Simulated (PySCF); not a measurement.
## Frontier levels across methods

C₃H₄F₂Si.
Cartesian coordinates in Å at the PBE0-D3(BJ)/def2-SVP level; atoms count from 1:
```
atom  x, y, z in Å
F1     1.8330   -2.2512    0.9082
C2     1.7933   -1.3500   -0.1188
C3     0.6258   -0.4803   -0.0324
C4    -0.3431    0.2548    0.0274
Si5   -1.7955    1.3564    0.1218
F6    -1.8182    2.2851   -1.2092
H7     2.7112   -0.7366   -0.0958
H8     1.7735   -1.8974   -1.0776
H9    -3.0446    0.5536    0.1485
H10   -1.6852    2.2456    1.3063
```

Basis pcSseg-2 throughout (PySCF), one geometry. Geometry: PBE0-D3(BJ)/def2-SVP; no solvent, vibrations or thermal averaging.

Q: How do the orbital energies, the gap and the dipole change with the method?

A: 
```
   method                    kind  HOMO (eV)  LUMO (eV)  gap (eV)  μ (D)  SCF cycles
     BLYP                     GGA      -6.95      -2.08      4.87   0.82          16
    B97-D                     GGA      -7.05      -2.08      4.97   0.83          16
     OPBE                     GGA      -7.06      -2.10      4.96   0.88          16
      PBE                     GGA      -7.09      -2.24      4.85   0.86          15
      KT2                     GGA      -7.10      -2.30      4.80   0.82          17
      KT3                     GGA      -7.13      -2.22      4.91   0.81          16
     BP86                     GGA      -7.18      -2.29      4.88   0.86          15
      LDA                     LDA      -7.23      -2.50      4.72   0.84          15
    B97-2           global hybrid      -8.06      -1.31      6.76   0.83          14
    B3LYP           global hybrid      -8.10      -1.51      6.59   0.80          14
     PBE0           global hybrid      -8.32      -1.31      7.02   0.84          14
 mPW1PW91           global hybrid      -8.34      -1.30      7.04   0.83          14
BHandHLYP           global hybrid      -9.41      -0.30      9.12   0.78          13
CAM-B3LYP  range-separated hybrid      -9.67      -0.23      9.44   0.77          14
  wB97X-D  range-separated hybrid     -10.17       0.51     10.68   0.84          13
       HF            Hartree–Fock     -11.06       2.11     13.16   0.82          13
  LC-wPBE  range-separated hybrid     -11.06       0.92     11.98   0.79          14
```

The HOMO spans 4.11 eV, from BLYP down to LC-wPBE, and the gap runs from 4.72 eV (LDA) to 13.16 eV (HF). Over the methods BLYP (0 %), B97-D (0 %), OPBE (0 %), PBE (0 %), KT2 (0 %), KT3 (0 %), BP86 (0 %), LDA (0 %), B97-2 (21 %), B3LYP (20 %), PBE0 (25 %), mPW1PW91 (25 %), BHandHLYP (50 %), HF (100 %), a straight line through the gap against the share of exact exchange rises by 0.83 eV for each 10 % (correlation coefficient 0.999). The dipole ranges from 0.77 D (CAM-B3LYP) to 0.88 D (OPBE). This basis has no diffuse functions.

Run times: 17 timed runs behind this (inputs of 10 atoms) needed 12 to 32 s of wall time each (median 24 s), on one thread of AMD EPYC 9R45. For example: HF/pcSseg-2 NMR shielding, 12 s; PBE0/pcSseg-2 NMR shielding, 18 s; LDA/pcSseg-2 NMR shielding, 22 s; KT3/pcSseg-2 NMR shielding, 25 s; B97-D/pcSseg-2 NMR shielding, 26 s; LC-wPBE/pcSseg-2 NMR shielding, 32 s. The times give a sense of scale, and aren't a controlled comparison. The hosts were shared with other jobs, which can slow a run.
